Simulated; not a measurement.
Species: Th20+. Configuration: [Xe] 4f14 5d2.

Method: Dirac Kohn-Sham, LB94 model potential, spin-unpolarised, spherical densities, finite nucleus; open shells fill j = l - 1/2 first; Fermi nuclear charge, rms radius 5.7848 fm; computed with a radial shooting solver on a logarithmic mesh with Libxc functionals.

Energy parts (hartree):
kinetic: 32008.7571
electron-nucleus: -66700.9228
Hartree: 8753.5449
(The LB94 potential has no energy functional, so no total or exchange-correlation energy is given.)

Orbitals (lengths in bohr, moments of r in powers of bohr; r(max) is where P^2 peaks):
orbital  occ.  eigenvalue (hartree)      <r>  <1/r>    r(max)       <r^4>
1s1/2       2             -4058.965  0.01409  117.9  0.008446   2.193e-07
2s1/2       2             -766.0950  0.05837  29.70   0.05015  0.00003002
2p1/2       2             -740.0561  0.04734  29.72   0.03593  0.00001721
2p3/2       4             -612.9649  0.05730  22.26   0.04464  0.00003145
3s1/2       2             -204.2791   0.1518  10.83    0.1414    0.001067
3p1/2       2             -192.1733   0.1427  10.76    0.1309   0.0009054
3p3/2       4             -163.0580   0.1605  8.795    0.1482    0.001403
3d3/2       4             -143.3284   0.1386  8.704    0.1141   0.0008925
3d5/2       6             -137.3374   0.1439  8.298    0.1188    0.001013
4s1/2       2             -63.10095   0.3309  4.639    0.3151     0.02189
4p1/2       2             -57.64491   0.3291  4.542    0.3109     0.02230
4p3/2       4             -50.13160   0.3648  3.861    0.3449     0.03314
4d3/2       4             -41.26179   0.3617  3.690    0.3329     0.03486
4d5/2       6             -39.85954   0.3724  3.548    0.3427     0.03888
4f5/2       6             -28.23162   0.3611  3.293    0.2917     0.04091
4f7/2       8             -27.86592   0.3663  3.240    0.2961     0.04307
5s1/2       2             -25.37950   0.6691  2.147    0.6463      0.3427
5p1/2       2             -23.19117   0.6898  2.058    0.6626      0.3936
5p3/2       4             -21.17149   0.7523  1.820    0.7268      0.5501
5d3/2       2             -17.77567   0.8052  1.665    0.7705      0.7442
5d5/2       0             -17.42539   0.8228  1.620    0.7891      0.8079
6s1/2       0             -13.84096    1.176  1.198     1.192       3.129
6p1/2       0             -12.87324    1.221  1.152     1.240       3.669
6p3/2       0             -12.06500    1.301  1.060     1.330       4.712

The highest occupied level is 5d3/2 at -483.70 eV. Summed over all electrons, <r^2> = 11.36 bohr^2, which gives a Langevin (diamagnetic) susceptibility term of -9 x 10^-6 cm^3/mol. For comparison, the ionisation energy in NIST's Atomic Spectra Database is 480 eV (theoretical). In exact Kohn-Sham theory the highest level is minus the ionisation energy, but local and semilocal functionals leave it too shallow, through self-interaction and a potential that decays too fast; potentials with the right tail come closer.

Beside tabulated values, note that spin-unpolarised runs miss the spin-polarisation part of the exchange energy of open shells.

The run behind this took 0.17 s of wall time on one thread (processor not recorded).
